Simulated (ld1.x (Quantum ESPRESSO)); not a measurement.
Building the ultrasoft potential for U (Z = 92) (LDA (PZ), scalar-relativistic).

U, ultrasoft, made with ld1.x (Quantum ESPRESSO) 7.5 (LDA (PZ), scalar-relativistic). Core [Xe] 4f14 5d10, reference 5f3 6s2 6p6 6d1 7s0 7p0 (charge +2). Waves: 6s (bound): rcut 1.85, rcutus 2.40 bohr; 7s (bound, empty): rcut 1.85, rcutus 2.40 bohr; 6p (bound): rcut 2.30, rcutus 2.50 bohr; 7p (bound, empty): rcut 2.30, rcutus 2.50 bohr; 6d (bound): rcut 3.20, rcutus 4.15 bohr; 6d channel at -0.5 Ry: rcut 3.20, rcutus 4.15 bohr; 5f (bound): rcut 1.75, rcutus 2.15 bohr; 5f channel at 0.95 Ry: rcut 1.75, rcutus 2.15 bohr. Local part: all-electron potential smoothed inside 2.25 bohr (lloc = -1). Core correction: Bessel-smoothed model core, default radius (core density twice the valence density). Augmentation charge: built from norm-conserving waves at rcut, not smoothed further.

What the tests gave:

| Property | Result |
| --- | --- |
| Configuration tests | test run stopped at test 4 of 9 (negative rho) |
| Lowest eigenvalue of the overlap operator | -1.81 (d channel); it is negative, so in a basis up to 400 Ry S is not positive definite and the file is unfit for use |

An occupied level of the Bessel-basis test differs from the generator's by 0.93 Ry, so cutoffs and ghosts were not judged. Its overlap operator is not positive definite in a basis up to 400 Ry (lowest eigenvalue d -1.81), so the file is unfit for use: the generalised eigenproblem breaks down once the basis is large enough, and its test numbers describe a broken file.

Generation and tests took about 1.9 s on one core of a shared server CPU.
